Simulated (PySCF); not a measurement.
How methods differ on the ionisation energy of Pu(65+)

Pu(65+) [Ar] 3d10 4s1 (2S) → Pu(66+) [Ar] 3d10 (1S), as a difference of total energies. Computed with PySCF 2.14 in an even-tempered Gaussian basis (17 s from 11 bohr⁻², ratio 2.5; 14 p from 14 bohr⁻², ratio 2.5; 7 d from 25 bohr⁻², ratio 2.5; 4 f from 61 bohr⁻², ratio 2.7; 4 g from 92 bohr⁻², ratio 2.7), with scalar relativity by spin-free X2C-1e. Correlated levels: outer shells: [Ne] frozen; virtual orbitals above 40 to 60 times the deepest correlated orbital energy dropped. The calculations carry no spin-orbit coupling.

| method | ionisation energy (eV) |
| --- | --- |
| UHF | 4885.7 |
| LDA | 4895.8 |
| PBE | 4898.2 |
| PBE0 | 4895.2 |
| r2SCAN | 4889.5 |
| PBEsol | 4895.7 |
| PW91 | 4898.8 |
| MP2 (outer shells) | 4887.4 |
| SCS-MP2 (outer shells) | 4887.0 |

Breit and QED terms and the two-electron picture change are absent.

For comparison: 4890 ± 30 eV (theoretical estimate listed by NIST; NIST Atomic Spectra Database, ionization energies).
